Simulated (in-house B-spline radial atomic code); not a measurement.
**The protactinium ion Pa⁺: [He] 2s2 (2p1/2)1 (2p3/2)4 3s2 3p6 3d10 4s2 4p6 4d10 4f14 5s2 5p6 5d10 5f2 6s2 6p6 6d1 7s2 (with a hole in an inner shell)**

Level of theory: Dirac-Hartree-Fock, average of the jj configuration, Fermi nucleus of rms radius 5.69952 fm; calculated with an all-electron radial atomic-structure program (B-spline basis).

Effective charges: Z_r = [3n² - l(l+1)]/(2<r>) from the radius, Z_e = n√(-2ε) from the energy, and Slater's rules. Values are occupation-weighted means over j. An effective charge above Z reflects the relativistic contraction of the inner shells.

| shell | electrons | ε (eV) | <r> (bohr) | Z_r | Z_e | Slater |
| --- | --- | --- | --- | --- | --- | --- |
| 1s | 2 | -113990 | 0.01387 | 108.17 | 91.53 | 90.70 |
| 2s | 2 | -21580 | 0.05725 | 104.81 | 79.65 | 87.20 |
| 2p | 5 | -17922 | 0.05443 | 91.87 | 72.59 | 87.20 |
| 3s | 2 | -5560.6 | 0.1483 | 91.01 | 60.65 | 80.60 |
| 3p | 6 | -4637.2 | 0.1512 | 82.68 | 55.38 | 80.60 |
| 3d | 10 | -3688.5 | 0.1386 | 75.76 | 49.40 | 70.85 |
| 4s | 2 | -1472.1 | 0.3222 | 74.49 | 41.61 | 64.25 |
| 4p | 6 | -1159.1 | 0.3431 | 67.03 | 36.92 | 64.25 |
| 4d | 10 | -796.55 | 0.3571 | 58.81 | 30.61 | 52.85 |
| 4f | 14 | -422.7 | 0.3538 | 50.88 | 22.30 | 41.45 |
| 5s | 2 | -351.1 | 0.676 | 55.47 | 25.40 | 34.35 |
| 5p | 6 | -249.67 | 0.7511 | 48.59 | 21.42 | 34.35 |
| 5d | 10 | -125.87 | 0.8825 | 39.09 | 15.21 | 20.85 |
| 6s | 2 | -68.217 | 1.485 | 36.36 | 13.43 | 12.55 |
| 6p | 6 | -39.771 | 1.777 | 29.82 | 10.26 | 12.55 |
| 5f | 2 | -20.97 | 1.34 | 23.51 | 6.21 | 13.65 |
| 6d | 1 | -13.326 | 2.707 | 18.84 | 5.94 | 4.00 |
| 7s | 2 | -11.862 | 3.769 | 19.50 | 6.54 | 4.00 |

The least bound orbital is 7s1/2 at -11.86 eV, and it is also the most diffuse (<r> = 3.769 bohr). The part-filled 2p shell lies below the filled 7s shell in orbital energy.

For the 1s electron the small component carries 12.4 % of the norm, the zero-frequency Breit interaction raises the level by 462.8 eV, self-energy by 335.2 eV, and vacuum polarisation lowers it by 82.29 eV.

The calculation behind this took 3.7 s of wall time on one thread (processor not recorded).
